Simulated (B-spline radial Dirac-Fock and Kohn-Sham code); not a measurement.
## Elastic scattering of 1.5 keV electrons by neutral neptunium

Level of theory: relativistic (Dirac) partial waves in the static field of the Dirac-Fock atom with Furness-McCarthy exchange, without polarisation or absorption potentials; a B-spline atomic structure program.

Input of the calculation (task.json; shells as n, l, electrons):

```json
{"items": [{
  "Z": 93,
  "q": 0,
  "cfg": [[1, 0, 2], [2, 0, 2], [2, 1, 6], [3, 0, 2], [3, 1, 6], [3, 2, 10], [4, 0, 2], [4, 1, 6], [4, 2, 10], [4, 3, 14], [5, 0, 2], [5, 1, 6], [5, 2, 10], [5, 3, 4], [6, 0, 2], [6, 1, 6], [6, 2, 1], [7, 0, 2]],
  "A": 237,
  "rrms": 5.7436,
  "do": "elastic",
  "energies": [[1500, 0]],
  "theta": [0, 1, 2, 3, 5, 7, 10, 15, 20, 25, 30, 40, 50, 60, 70, 80, 90, 100, 110, 120, 130, 140, 150, 160, 170, 180]
}]}
```

Run with: `python xray2_run.py task.json out`

```
θ (°)  dσ/dΩ (Å²/sr)  Sherman function
    0            129             0.000
    1            118             0.000
    2           93.0             0.000
    3           65.5             0.000
    5           28.7             0.000
    7           13.2            -0.001
   10           4.99            -0.002
   15           1.49            -0.003
   20          0.683             0.004
   25          0.382             0.020
   30          0.241             0.033
   40          0.111            -0.003
   50         0.0543            -0.115
   60         0.0378            -0.079
   70         0.0394             0.111
   80         0.0311             0.237
   90         0.0102             0.335
  100        0.00476            -0.628
  110         0.0292            -0.199
  120         0.0540            -0.066
  130         0.0417            -0.002
  140        0.00735             0.005
  150         0.0164            -0.218
  160          0.109            -0.063
  170          0.236            -0.024
  180          0.297             0.000
```

The total elastic cross section is 3.49 Å², the first transport cross section 0.552 Å² and the second, weighted with (3/2) sin²θ, 0.542 Å². The mean deflection is ⟨1 − cos θ⟩ = 0.158, and 6.6 % of the collisions scatter beyond 90°.

On this grid of angles the cross section has minima near 60°, 100°, 140°, from interference among the few low partial waves with large phase shifts.
